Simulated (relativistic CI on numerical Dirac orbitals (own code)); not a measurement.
**Sensitivity of the levels of No LXIV to α and to the nuclear radius**

Method of calculation: Dirac-Coulomb-Breit CI, separate exchange-only KLI orbitals for each configuration, derivatives by finite differences, unscaled Slater integrals, QED left out (own radial code, finite nucleus).

Configuration list (outside the closed core [Ar] 3d10): 4s2 4p6 4d3, 4s2 4p6 4d2 4f, 4s2 4p5 4d4, 4s2 4p6 4d 4f2, 4s 4p6 4d4, 4p6 4d5, 4s2 4p6 4d 4f 5s, 4s2 4p6 4d2 5s. Levels of other configurations are missing.

With x = (α/α₀)² − 1 an excitation energy changes as ω = ω₀ + qx; K = 2q/ω₀ is the relative enhancement. Terms are leading LS components, so labels can repeat. The field-shift factor is F = δν/δ⟨r²⟩ for the transition from the lowest level.

Lowest level 4s2 4p6 4d3 2D_3/2.

| Level | ω₀ (cm⁻¹) | q (cm⁻¹) | K | F (GHz/fm²) |
| --- | --- | --- | --- | --- |
| 4s2 4p6 4d3 4F_5/2 | 759177 | 839400 | 2.21 | 118 |
| 4s2 4p6 4d3 4P_3/2 | 786053 | 838000 | 2.13 | 117 |
| 4s2 4p6 4d3 2H_9/2 | 814661 | 833900 | 2.05 | 121 |
| 4s2 4p6 4d3 4P_1/2 | 814806 | 838800 | 2.06 | 116 |
| 4s2 4p6 4d3 2G_7/2 | 816558 | 839500 | 2.06 | 119 |
| 4s2 4p6 4d3 2D_5/2 | 939414 | 848800 | 1.81 | 120 |
| 4s2 4p6 4d3 4F_7/2 | 1561978 | 1.677e+06 | 2.15 | 238 |
| 4s2 4p6 4d3 4F_9/2 | 1591593 | 1.678e+06 | 2.11 | 240 |
| 4s2 4p6 4d3 4P_3/2 | 1609393 | 1.681e+06 | 2.09 | 234 |
| 4s2 4p6 4d3 2P_1/2 | 1625936 | 1.681e+06 | 2.07 | 235 |
| 4s2 4p6 4d3 4P_5/2 | 1627175 | 1.678e+06 | 2.06 | 231 |
| 4s2 4p6 4d3 2H_11/2 | 1641575 | 1.675e+06 | 2.04 | 243 |
| 4s2 4p6 4d3 2F_7/2 | 1681158 | 1.677e+06 | 2 | 236 |
| 4s2 4p6 4d3 2F_5/2 | 1682640 | 1.685e+06 | 2 | 234 |
| 4s2 4p6 4d3 2D_3/2 | 1783798 | 1.686e+06 | 1.89 | 240 |
| 4s2 4p5 4d4 4P°_3/2 | 2195028 | 196000 | 0.179 | 158 |
| 4s2 4p6 4d3 2G_9/2 | 2393475 | 2.52e+06 | 2.11 | 356 |
| 4s2 4p6 4d3 2P_3/2 | 2456875 | 2.523e+06 | 2.05 | 353 |
| 4s2 4p6 4d3 2D_5/2 | 2505743 | 2.52e+06 | 2.01 | 356 |
| 4s2 4p5 4d4 4D°_5/2 | 2909499 | 1.033e+06 | 0.71 | 274 |
| 4s2 4p5 4d4 4P°_1/2 | 2955501 | 1.033e+06 | 0.699 | 269 |
| 4s2 4p5 4d4 2D°_3/2 | 2963157 | 1.029e+06 | 0.694 | 274 |
| 4s2 4p5 4d4 2F°_7/2 | 2964856 | 1.03e+06 | 0.695 | 276 |

At this charge energies of transitions that change n are usually good to better than 1 %, and those within a shell (Δn = 0) to a few per cent.
